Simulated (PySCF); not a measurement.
## A ladder of Hamiltonians for Rg⁹⁷⁺ (roentgenium, charge +97)

Occupied: 1s1/2, 2s1/2, 2p1/2, 2p3/2, 3s1/2, 3p1/2. Hartree-Fock calculated with PySCF 2.14 in an even-tempered Gaussian basis (18 s from 21 bohr⁻², ratio 2.3; 17 p from 26 bohr⁻², ratio 2.3), Gaussian nucleus throughout. NR is non-relativistic, sf-X2C the spin-free one-electron X2C Hamiltonian, X2C adds the bare one-electron spin-orbit term, X2C-SNSO screens it by Boettger's factors, DC is four-component Dirac-Coulomb, and the Gaunt term is added at first order (total energies over the DC spinors, levels after relaxing the spinors in that mean field). QED terms are absent. Levels marked empty are virtual spinors of this ion; the basis has s and p functions only, so 3d, which can lie below the n = 4 levels, is absent.

```
Hamiltonian  E (hartree)  E − E(DC) (hartree)  CPU seconds
        X2C  -31632.4158              20.1005         0.47
   X2C-SNSO  -31615.4088              37.1075         0.46
         DC  -31652.5163               0.0000           22
   DC+Gaunt  -31587.1500              65.3663           36
```

```
   level (eV)        X2C   X2C-SNSO         DC   DC+Gaunt
        1s1/2  -198083.5  -198097.7  -198512.4  -197496.5
        2s1/2   -48395.6   -48400.0   -48482.8   -48344.9
        2p1/2   -47695.9   -47457.7   -47561.1   -47335.1
        2p3/2   -36928.9   -36968.6   -37009.8   -36897.1
        3s1/2   -19211.0   -19212.4   -19232.7   -19197.1
        3p1/2   -18943.4   -18881.4   -18909.5   -18851.6
3p3/2 (empty)   -15789.2   -15800.8   -15810.5   -15781.5
4s1/2 (empty)    -9970.7    -9971.1    -9978.7    -9965.3
```

| interval (eV) | X2C | X2C-SNSO | DC | DC+Gaunt |
| --- | --- | --- | --- | --- |
| 2p3/2 − 2p1/2 | 10770 | 10490 | 10550 | 10440 |

Weight of the small component: 1s1/2 0.201, 2s1/2 0.0503, 2p1/2 0.0507, 2p3/2 0.0389, 3s1/2 0.0195, 3p1/2 0.0195, 3p3/2 0.0162, 4s1/2 0.0100.

The whole ladder took 64 s of wall time on 1 thread of AMD EPYC 7R43 64-Core Processor (shared host), launched as `OMP_NUM_THREADS=1 python relrun3.py TASK.json OUT` (a driver that calls PySCF for each Hamiltonian).

Dirac-Coulomb iterations, started from the X2C spinors:

```
with_ssss True, with_gaunt False, with_breit False
light speed = 137.03599967994
init E= -31149.9519885339
cycle= 1 E= -31652.4897183273  delta_E= -503  |g|= 14.9  |ddm|= 0.382
cycle= 2 E= -31652.516260249  delta_E= -0.0265  |g|= 0.216  |ddm|= 0.0214
cycle= 3 E= -31652.5162784956  delta_E= -1.82e-05  |g|= 0.0044  |ddm|= 0.000856
cycle= 4 E= -31652.5162785051  delta_E= -9.45e-09  |g|= 3.9e-05  |ddm|= 1.63e-05
```
